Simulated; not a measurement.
Hs I, configuration [Rn] 5f14 6d6 7s2. Calculated with a radial shooting solver on a logarithmic mesh with Libxc functionals: scalar-relativistic Kohn-Sham, PBEsol, spin-polarised, spherical densities, point nucleus; open shells are filled with parallel spins first (spin-orbit coupling, left out, can overturn this in heavy ions).

Unscreened Slater integrals over Kohn-Sham orbitals (cm^-1). They are taken over the spin-up orbitals.

\begin{tabular}{lr}
integral & value \\ \hline
F0(6d,6d) & 96838 \\
F2(6d,6d) & 50189 \\
F4(6d,6d) & 33061 \\
F0(6d,7s) & 81172 \\
G2(6d,7s) & 30812 \\
F0(6d,5f) & 123780 \\
F2(6d,5f) & 34507 \\
F4(6d,5f) & 16836 \\
G1(6d,5f) & 12735 \\
G3(6d,5f) & 10879 \\
G5(6d,5f) & 8604.7 \\
F0(7s,7s) & 72921 \\
F0(7s,5f) & 93505 \\
G3(7s,5f) & 3901.0 \\
F0(5f,5f) & 246920 \\
F2(5f,5f) & 124940 \\
F4(5f,5f) & 82836 \\
F6(5f,5f) & 61361 \\
\end{tabular}

Derived for the open shells (J is the average intra-shell exchange parameter used in DFT+U). 6d: Racah B = F2/49 - 5 F4/441 = 649.4 cm^-1, C = 35 F4/441 = 2624 cm^-1, C/B = 4.04, F4/F2 = 0.659, J = (F2 + F4)/14 = 5946 cm^-1.

The run behind this took 0.54 s on one thread (processor not recorded).
